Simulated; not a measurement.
Start from `CCCI` and change one atom or group to get `CCCCN`.

PBE0-D4/def2-TZVP geometries, multiplicity 1. Each molecule was computed in one conformer, which needn't be the lowest.

Elements past krypton have def2 core potentials.

| property | `CCCI` |
| --- | --- |
| size of the dipole moment (B3LYP/def2-TZVPP) / D | 2.05 |
| HOMO–LUMO gap (PBE/def2-TZVPP) / eV | 4.45 |
| HOMO energy (PBE/def2-TZVPP) / eV | -6.01 |
| size of the dipole moment (PBE/def2-TZVPP) / D | 2.03 |
| LUMO energy (B3LYP/def2-TZVPP) / eV | -0.89 |
| HOMO–LUMO gap (ωB97M-V/def2-TZVPP) / eV | 10.62 |

**Question.** Give the same properties after the change, and the shifts. (An estimate is asked.)

**Answer.** The calculation gave: 
```json
{"property": "size of the dipole moment (B3LYP/def2-TZVPP) / D", "`CCCCN`": "1.24", "shift": "-0.81"}
{"property": "HOMO–LUMO gap (PBE/def2-TZVPP) / eV", "`CCCCN`": "5.53", "shift": "1.08"}
{"property": "HOMO energy (PBE/def2-TZVPP) / eV", "`CCCCN`": "-5.30", "shift": "0.71"}
{"property": "size of the dipole moment (PBE/def2-TZVPP) / D", "`CCCCN`": "1.21", "shift": "-0.82"}
{"property": "LUMO energy (B3LYP/def2-TZVPP) / eV", "`CCCCN`": "0.69", "shift": "1.58"}
{"property": "HOMO–LUMO gap (ωB97M-V/def2-TZVPP) / eV", "`CCCCN`": "11.64", "shift": "1.02"}
```

With PBE0 the HOMO rises by 0.37 eV and the LUMO rises by 1.68 eV, so the gap widens by about 1.31 eV. PBE moves the HOMO by 0.71 eV and ωB97M-V by 0.12 eV. Dipoles are sizes alone; their direction can turn.

B3LYP here is the variant with VWN-RPA as its local correlation; programs differ in this.

Spin–orbit coupling is left out; it splits and shifts lone-pair levels of the heavy atoms by tenths of an eV.

Positive LUMOs are unbound, so they and the gaps depend on the basis.

Wall-clock times of runs on species here (11 to 16 atoms): PBE0-D4/def2-TZVPP single point (2 runs), 1.9 to 2.6 s each; wB97M-V/def2-TZVPP single point (2 runs), 7 to 10 s each; PBE0-D4/def2-TZVP relaxation (2 runs), 16 to 18 s each. They ran on 4 threads of Arm Neoverse V2 or Intel Xeon 6975P-C. The hosts were shared with other jobs. The program was a development build.
